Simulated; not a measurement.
Stepwise reaction of `C[N](C)[In]([Cl])[N](C)C` with water, as a gas-phase model of exchange steps in deposition or etching. ΔE in kJ/mol.

Gas-phase electronic energies from the program, PBE0-D4/def2-TZVP geometries. CCSD(T)/CBS adds triple-zeta CCSD(T) − MP2 to the extrapolated MP2 energy (def2 sets, frozen cores). This one scheme is used for every species. Functionals use def2-TZVPP. B3LYP here is the variant with VWN-RPA as its local correlation; programs differ in this. Elements past krypton have def2 core potentials. For In outer-core shells are correlated without core-valence functions, which leaves a few kJ/mol of doubt a bond. One conformer a species, not always the lowest.

| step | reaction | PBE-D4 | B3LYP-D4 | ωB97M-V | CCSD(T)/CBS |
| --- | --- | --- | --- | --- | --- |
| 1 | `C[N](C)[In]([Cl])[N](C)C` + H₂O → `C[N](C)[In]([OH])[Cl]` + `CNC` | -25.2 | -25.6 | -26.9 | -17.1 |
| 2 | `C[N](C)[In]([OH])[Cl]` + H₂O → `[OH][In]([OH])[Cl]` + `CNC` | -16.8 | -16.3 | -16.9 | -7.5 |

Problem. By hand: ΔE of the 2 steps together at CCSD(T)/CBS.

Solution. (-17.1) + (-7.5) = -24.6 kJ/mol, or -12.3 kJ/mol a step.

In ΔE each step is higher than the one before. All are downhill at CCSD(T)/CBS. PBE-D4 differs from CCSD(T)/CBS by -9.3 to -8.1 kJ/mol a step. Only this route is followed, and other bonds may react first. Isolated molecules leave out the surface, adducts and barriers. Largest T1 diagnostic: 0.016.

Wall-clock times of runs on species here (3 to 20 atoms): PBE0-D4/def2-TZVPP single point (5 runs), 0.2 to 4.7 s each on 2 to 4 threads, plus one NVIDIA H100 GPU for 2 of the runs; PBE0-D4/def2-TZVP vibrational analysis (2 runs), 0.8 to 67 s each on 2 threads. The processor was AMD EPYC 7R13 (where recorded). Some hosts and some GPUs were shared, so the times are rough. The program was a development build.
